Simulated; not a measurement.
Species: Es XLI. Configuration: [Kr] 4d10 4f13 (the NIST ground configuration).

Calculated with a radial shooting solver on a logarithmic mesh with Libxc functionals: scalar-relativistic Kohn-Sham, PBE, spin-polarised, spherical densities, finite nucleus; open shells are filled with parallel spins first (spin-orbit coupling, left out, can overturn this in heavy ions); Fermi nuclear charge, rms radius 5.85 fm (estimated from 0.836 A^(1/3) + 0.57 fm).

Energy parts (Ry):
total: -65886.3959
kinetic: 80370.8835
electron-nucleus: -162847.2591
Hartree: 17555.1401
exchange-correlation: -965.1605

Orbitals (lengths in bohr, moments of r in powers of bohr):
orbital  occ.  eigenvalue (Ry)      <r^2>
1s down     1        -10322.73  0.0002113
1s up       1        -10322.73  0.0002113
2s up       1        -2071.756   0.003123
2s down     1        -2071.752   0.003123
2p up       3        -1693.671   0.002913
2p down     3        -1693.667   0.002913
3s up       1        -610.9900    0.01996
3s down     1        -610.8863    0.01996
3p up       3        -507.5788    0.02205
3p down     3        -507.4654    0.02204
3d up       5        -428.1398    0.01844
3d down     5        -428.0511    0.01844
4s up       1        -233.3224    0.08837
4s down     1        -233.1689    0.08840
4p up       3        -198.8974     0.1038
4p down     3        -198.7569     0.1038
4d up       5        -168.1941     0.1094
4d down     5        -168.0553     0.1095
4f up       7        -137.6642    0.09853
4f down     6        -137.5025    0.09864

The highest occupied level is 4f down at -1870.8 eV. The electron density at the nucleus is 1.253e+07 e/bohr^3 (large components only). The spin density at the nucleus is -30.06 e/bohr^3 (1s 0.07, 2s -6.39, 3s -58.25, 4s 34.52). The density falls to 0.001 e/bohr^3 at r = 0.97 bohr.

The calculation behind this took 0.23 s of wall time on one thread (processor not recorded).
